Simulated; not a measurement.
Species: Lr IX. Configuration: [Rn] 5f9.

Calculated with a radial shooting solver on a logarithmic mesh with Libxc functionals: Dirac Kohn-Sham, relativistic LDA (MacDonald-Vosko exchange, VWN5 correlation), spin-unpolarised, spherical densities, finite nucleus; open shells fill j = l - 1/2 first; Fermi nuclear charge, rms radius 5.95 fm (estimated from 0.836 A^(1/3) + 0.57 fm).

Energy parts (eV):
part                       energy
total                 -1022791.51
kinetic                1338538.55
electron-nucleus      -2711333.56
Hartree                 362653.30
exchange-correlation    -12649.80

Orbitals (lengths in bohr, moments of r in powers of bohr):
| orbital | occ. | eigenvalue (eV) | <1/r> |
|---|---|---|---|
| 1s1/2 | 2 | -152083.8 | 151.5 |
| 2s1/2 | 2 | -29838.23 | 39.44 |
| 2p1/2 | 2 | -28945.52 | 39.53 |
| 2p3/2 | 4 | -22238.62 | 25.92 |
| 3s1/2 | 2 | -7900.242 | 14.13 |
| 3p1/2 | 2 | -7480.210 | 14.07 |
| 3p3/2 | 4 | -5887.401 | 10.44 |
| 3d3/2 | 4 | -5230.993 | 10.35 |
| 3d5/2 | 6 | -4930.164 | 9.716 |
| 4s1/2 | 2 | -2237.192 | 6.068 |
| 4p1/2 | 2 | -2038.801 | 5.968 |
| 4p3/2 | 4 | -1599.716 | 4.719 |
| 4d3/2 | 4 | -1287.932 | 4.555 |
| 4d5/2 | 6 | -1210.867 | 4.328 |
| 4f5/2 | 6 | -798.0189 | 4.103 |
| 4f7/2 | 8 | -776.1093 | 4.018 |
| 5s1/2 | 2 | -625.4339 | 2.785 |
| 5p1/2 | 2 | -541.1815 | 2.678 |
| 5p3/2 | 4 | -422.4133 | 2.199 |
| 5d3/2 | 4 | -298.4974 | 1.995 |
| 5d5/2 | 6 | -280.5848 | 1.904 |
| 5f5/2 | 6 | -138.2535 | 1.513 |
| 5f7/2 | 3 | -134.9221 | 1.480 |
| 6s1/2 | 2 | -187.3316 | 1.244 |
| 6p1/2 | 2 | -158.4372 | 1.148 |
| 6p3/2 | 4 | -133.0729 | 0.9652 |
| 6d3/2 | 0 | -95.7741 | 0.8039 |
| 6d5/2 | 0 | -92.6612 | 0.7758 |
| 7s1/2 | 0 | -82.7709 | 0.6241 |

The highest occupied level is 6p3/2 at -133.07 eV. For comparison, the ionisation energy in NIST's Atomic Spectra Database is 143 eV (theoretical). In exact Kohn-Sham theory the highest level is minus the ionisation energy, but local and semilocal functionals leave it too shallow, through self-interaction and a potential that decays too fast; potentials with the right tail come closer.

Beside tabulated values, note that spin-unpolarised runs miss the spin-polarisation part of the exchange energy of open shells.

Run time: the calculation behind this needed 0.18 s of wall time on one thread (processor not recorded).
